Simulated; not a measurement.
Harmonic frequencies (cm⁻¹) at PBE0-D4/def2-TZVP from the program: 135, 171, 272, 410, 545, 716, 797, 910, 948, 1024, 1047, 1133, 1152, 1248, 1351, 1439, 1480, 1492, 1636, 2755, 3046, 3115, 3122, 3146.

(1) Which molecule is it?
A. `C=C(N)BF`
B. `BC(=N)CF`
C. `B/C=C(/N)F`
D. `CN1BC1F`

## Answers

(1) D.

Wall-clock times of runs on species here: PBE0-D4/def2-TZVP vibrational analysis (4 runs), 2.5 to 9.2 min each. They ran on 2 threads of various AMD EPYC, Arm Neoverse and Intel Xeon processors. Shared hosts; development build.
